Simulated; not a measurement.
Ideal-gas functions of C2H3NSe, SMILES `N#CC[SeH]` at 800 K and 1 bar, from a frequency run at PBE0-D4/def2-TZVP.

Molar mass 120.01 g/mol, point group Cs (symmetry number 1), electronic degeneracy 1, moments of inertia 25.582, 228.918, 251.294 u Å². Harmonic wavenumbers (cm⁻¹, unscaled): 137, 147, 378, 445, 655, 805, 842, 993, 1166, 1215, 1455, 2383, 2443, 3101, 3160.

Use S(trans) = R[1.5 ln M + 2.5 ln T − 1.1517]; rotational temperatures θ = 24.2544 K / I; S(rot) = R[ln(√π/σ · √(T³/θAθBθC)) + 1.5]; for each mode x = 1.438777 ν̃/T, S = R[x/(eˣ − 1) − ln(1 − e⁻ˣ)] and H = RT x/(eˣ − 1); 1 cm⁻¹ = 0.0119627 kJ/mol; R = 8.31446 J/(mol·K).

Question: By hand: the entropy, in J/(mol·K).

Answer: Translation 189.1. Rotation: θ = 0.9481, 0.106, 0.0965 K, giving 119.9. Vibration, mode by mode: 19.98, 19.40, 11.68, 10.38, 7.42, 5.93, 5.62, 4.52, 3.53, 3.29, 2.34, 0.61, 0.56, 0.21, 0.19, in all 95.7. Electronic 0.0. Sum 404.7 J/(mol·K).

Question: By hand: H − E and G − E in kJ/mol, counted from the electronic energy.

Answer: Zero-point energy ½ × 19325 × 0.0119627 = 115.6; thermal vibration 38.5; translation, rotation and pV give 4 RT = 26.6. H − E = 180.7 kJ/mol, and G − E = 180.7 − 800 × 404.7/1000 = -143.1 kJ/mol.

Vibration gives 24 % of the entropy, 39.4 J/(mol·K) of it from the modes under 150 cm⁻¹: soft modes count most, and the harmonic formula is weakest for them. The sum counts one conformer and one mirror image; others add a mixing term.

Wall times of runs on this molecule (7 atoms): PBE0-D4/def2-TZVP relaxation, 20 s; PBE0-D4/def2-TZVP vibrational analysis, 93 s. They ran on 2 threads of Arm Neoverse V2. The hosts were shared, and the program was a development build.
